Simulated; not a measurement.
Reactions of AlClH6Si2 (`[AlH2][SiH]([SiH3])Cl`).

Gas-phase electronic energies from the program, PBE0-D4/def2-TZVP geometries. CCSD(T)/CBS adds triple-zeta CCSD(T) − MP2 to the extrapolated MP2 energy (def2 sets, frozen cores). This one scheme is used for every species, atoms too. Functionals use def2-TZVPP. No spin–orbit coupling; open shells (•) take unrestricted orbitals. Spin–orbit coupling would lower the free atoms: a little for Al, Cl, Si. Bonds to Br are less sure, by a few kJ/mol each and by 10 to 20 or more in all where they break to atoms, as the def2 sets lack core-valence functions. Scalar relativity is left out up to krypton. One conformer a species, not always the lowest.

```json
{"reaction": "`[AlH2][SiH]([SiH3])Cl` + CH₃OH → `CO[SiH]([SiH3])Cl` + `[AlH3]`", "CCSD(T)/CBS(def2) (kcal/mol)": "-22.2"}
{"reaction": "`[AlH2][SiH]([SiH3])Cl` + `O[SiH3]` → `[AlH2][SiH]([SiH3])O[SiH3]` + HCl", "CCSD(T)/CBS(def2) (kcal/mol)": "?"}
{"reaction": "`[AlH2][SiH]([SiH3])Cl` + CH₄ → `C[SiH]([AlH2])Cl` + SiH₄", "CCSD(T)/CBS(def2) (kcal/mol)": "2.8"}
{"reaction": "`[AlH2][SiH]([SiH3])Cl` + `BO` → `BO[SiH]([SiH3])Cl` + `[AlH3]`", "CCSD(T)/CBS(def2) (kcal/mol)": "-18.6"}
{"reaction": "`[AlH2][SiH]([SiH3])Cl` + `CCB(O)O` → `CCB(O)O[SiH3]` + `[AlH2][SiH2]Cl`", "CCSD(T)/CBS(def2) (kcal/mol)": "?"}
{"reaction": "`[AlH2][SiH]([SiH3])Cl` → Al• + Cl• + 6 H• + 2 Si•", "CCSD(T)/CBS(def2) (kcal/mol)": "654.1"}
{"reaction": "`[AlH2][SiH]([SiH3])Cl` + `C[SiH3]` → `C[SiH2][SiH]([AlH2])Cl` + SiH₄", "CCSD(T)/CBS(def2) (kcal/mol)": "0.1"}
{"reaction": "`[AlH2][SiH]([SiH3])Cl` + NH₃ → `N[SiH]([AlH2])[SiH3]` + HCl", "CCSD(T)/CBS(def2) (kcal/mol)": "?"}
{"reaction": "`[AlH2][SiH]([SiH3])Cl` + `C[SiH](N)Cl` → `N[SiH]([SiH3])Cl` + `C[SiH]([AlH2])Cl`", "CCSD(T)/CBS(def2) (kcal/mol)": "4.6"}
{"reaction": "`[AlH2][SiH]([SiH3])Cl` + `O[SiH](O)Br` → `O[SiH](Br)[O][AlH2]` + `[SiH3][SiH2]Cl`", "CCSD(T)/CBS(def2) (kcal/mol)": "-38.3"}
```

Question: Fill in the missing values. (Estimate.)

Answer: The calculation gave: `[AlH2][SiH]([SiH3])Cl` + `O[SiH3]` → `[AlH2][SiH]([SiH3])O[SiH3]` + HCl: +0.6 kcal/mol; `[AlH2][SiH]([SiH3])Cl` + `CCB(O)O` → `CCB(O)O[SiH3]` + `[AlH2][SiH2]Cl`: -18.8 kcal/mol; `[AlH2][SiH]([SiH3])Cl` + NH₃ → `N[SiH]([AlH2])[SiH3]` + HCl: +16.0 kcal/mol.

Largest T1 diagnostic: 0.018, for Al•.

Wall times of runs on species here (2 to 15 atoms): PBE0-D4/def2-TZVPP single point (24 runs), 0.2 to 22 s each on 2 to 4 threads, plus one NVIDIA H100 GPU for one of the runs; PBE0-D4/def2-TZVP relaxation (24 runs), 0.65 s to 3.1 min each on 2 to 4 threads, plus one NVIDIA H100 GPU for 2 of the runs; CCSD(T)/def2-TZVPP single point (24 runs), 0.25 s to 22 min each on 2 to 4 threads, plus one NVIDIA H100 GPU for 2 of the runs; PBE0-D4/def2-TZVP vibrational analysis (19 runs), 1.5 s to 4.5 min each on 2 to 4 threads, plus one NVIDIA H100 GPU for one of the runs. They ran on various AMD EPYC, Arm Neoverse and Intel Xeon processors (where recorded). Some hosts and some GPUs were shared, so the times are rough. The program was a development build.
